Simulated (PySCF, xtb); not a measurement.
dithiopyranylidene (C₁₀H₈S₂), SMILES C1=CC(=C2C=CSC=C2)C=CS1.

GFN2-xTB in xtb at its own geometry gives an orbital gap of 1.58 eV and a dipole moment of 0.00 D.

Geometry: B3LYP-D3(BJ)/def2-SVP.

Problem. What does PySCF with HF/def2-SVP give? (An estimate is asked for; the answer gives what the named calculation found.)

Solution. gap 7.94 eV (levels -6.15 and 1.79 eV), dipole 0.00 D.
